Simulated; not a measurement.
Isolated molecules relaxed with PBE0-D4/def2-TZVP; ΔE leaves out vibrations. CBS: MP2 limit from def2 TZ/QZ plus the TZ coupled-cluster correction, frozen cores. This one scheme is used for every species. Double bonds are as drawn, so ΔE can hold a change between cis and trans. Functionals use def2-TZVPP. B3LYP here is the variant with VWN-RPA as its local correlation; programs differ in this. For Br outer-core shells are correlated without core-valence functions, which leaves a few kJ/mol of doubt a bond. Scalar relativity is left out up to krypton. One conformer a species, not always the lowest.

Reaction (substitution at a C–N bond): `C/C=C(\N)O` + HBr → `C/C=C(\O)Br` + NH₃

```csv
level,ΔE (kJ/mol),difference from CCSD(T)/CBS
r2SCAN-D4,13.2,3.7
PBE0-D4,16.4,6.9
B3LYP-D4,13.9,4.4
ωB97X-V,16.8,7.3
ωB97M-V,15.7,6.2
B2PLYP,12.4,2.9
PBE,11.9,2.4
r2SCAN,13.2,3.7
PBE0,17.1,7.6
B3LYP,15.4,5.9
SCS-MP2/def2-TZVPP,7.6,-1.9
CCSD/def2-TZVPP,15.1,5.6
HF/def2-QZVPP,26.4,16.9
SCS-MP2/def2-QZVPP,6.4,-3.1
HF/CBS(def2),26.4,16.9
CCSD/CBS(def2),12.7,3.2
CCSD(T)/CBS,9.5,0
```

Largest T1 diagnostic among the species: 0.011.

From PBE to PBE0 (25 % exact exchange), in def2-TZVPP and without D4, ΔE moves by +5.2 kJ/mol. In def2-TZVPP, CCSD(T) changes the Hartree–Fock value by −14.7 kJ/mol (the triples alone add −3.3 kJ/mol) and MP2 changes it by −20.5 kJ/mol.

CCSD(T)/CBS has its own doubt, a few kJ/mol and more with outer-core shells, so smaller differences from it don't rank the levels.

Wall-clock times of runs on species here (2 to 12 atoms): PBE0-D4/def2-TZVPP single point (4 runs), 0.46 to 3 s each on 2 to 4 threads; r2SCAN-D4/def2-TZVPP single point (4 runs), 1.1 to 4.9 s each on 2 to 4 threads; CCSD(T)/def2-QZVPP single point (2 runs), 6.5 to 10 s each on 2 threads; CCSD(T)/def2-TZVPP single point (4 runs), 0.89 s to 3.8 min each on 2 to 4 threads. They ran on various AMD EPYC and Arm Neoverse processors. The hosts were shared, and the program was a development build.
